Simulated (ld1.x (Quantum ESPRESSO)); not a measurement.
ruthenium (Ru): variants of one TM potential

Base potential:

```
Element                 : Ru (Z = 44)
Generator               : ld1.x (Quantum ESPRESSO) 7.5
Type                    : norm-conserving Troullier–Martins (Kleinman–Bylander form)
Functional              : PBE
Relativity              : scalar-relativistic
Frozen core             : [Ar] 3d10
Valence charge          : 16
Reference configuration : 4s2 4p6 4d7 5s0.5 5p0 (charge +0.5)
Partial waves           : 4p (bound): rc 1.95 bohr; 4d (bound): rc 2.20 bohr; 4s (bound): rc 1.00 bohr
Local potential         : the s channel
Core correction         : a·sin(br)/r model core inside 1.00 bohr
```

Occupied shells without a wave of their own: 5s. They enter only through the test configuration that unscreens the potential, and ld1.x also counts them in the model core charge.

Cutoffs, loose and tight: the cutoffs (Ry, on a coarse ladder) from which the occupation-weighted sum of valence levels, in a spherical-Bessel basis at the reference potential, stays within 10 and 1 mRy of its value at 400 Ry. They do not see the model core or the augmentation charge, which bear on the density cutoff. Test errors are all-electron minus pseudo excitation energies from the reference, over the configurations 4s2 4p6 4d7 5s1 5p0; 4s2 4p6 4d7 5s0 5p0; 4s2 4p6 4d6 5s0 5p0; 4s2 4p5 4d7 5s1 5p0; 4s1 4p6 4d7 5s1 5p0; 4s2 4p6 4d4 5s0 5p0; 4s2 4p6 4d8 5s0 5p0. A dash means not determined; rows that change the core or the reference have their own tests.

With those shells counted twice in exchange and correlation these files are broken, and their errors move erratically; no question is asked of them.

```csv
change,outcome,"cutoff, loose","cutoff, tight",bound ghosts,largest test error (meV)
base,generated,120 Ry,200 Ry,none,-194
functional BP86,generated,120 Ry,200 Ry,none,-396
"all radii but the core radius scaled by about 0.89 (s 0.88, p 1.74, d 1.96 bohr)",generated,180 Ry,over 300 Ry,none,-276
wave 4d (bound): rc 2.20 bohr becomes 4d (bound): rc 2.06 bohr,generated,120 Ry,200 Ry,none,-221
core correction a·sin(br)/r model core inside 0.50 bohr,generated,120 Ry,200 Ry,none,-191
"type ultrasoft; waves now 4s (bound): rc 1.00 bohr; 5s (bound): rc 1.00 bohr; 4p (bound): rcut 1.70, rcutus 1.95 bohr; 5p (bound): rcut 1.70, rcutus 1.95 bohr; 4d (bound): rcut 1.90, rcutus 2.20 bohr; 4d channel at 0.05 Ry: rcut 1.90, rcutus 2.20 bohr; local potential all-electron potential smoothed inside 1.75 bohr (lloc = -2); augmentation PSQ, radius 1.10 bohr",failed: compute_q_3bess: problem with the q_i coefficients,–,–,–,–
wave 4p (bound): rc 1.95 bohr becomes 4p (bound): rc 1.26 bohr,generated,120 Ry,230 Ry,none,-212
wave 4s (bound): rc 1.00 bohr becomes 4s (bound): rc 1.48 bohr,"generated, misses its reference levels by 0.73 eV",70 Ry,90 Ry,none,-1120
reference 4s2 4p6 4d7 5s0.5 5p0.5,generated,120 Ry,200 Ry,none,-766
```

Timing: 9 timed runs behind this (1 unconverged or failed) lasted 0.8 to 4.3 s of wall time each (median 2.7 s), on one thread (processor not recorded).
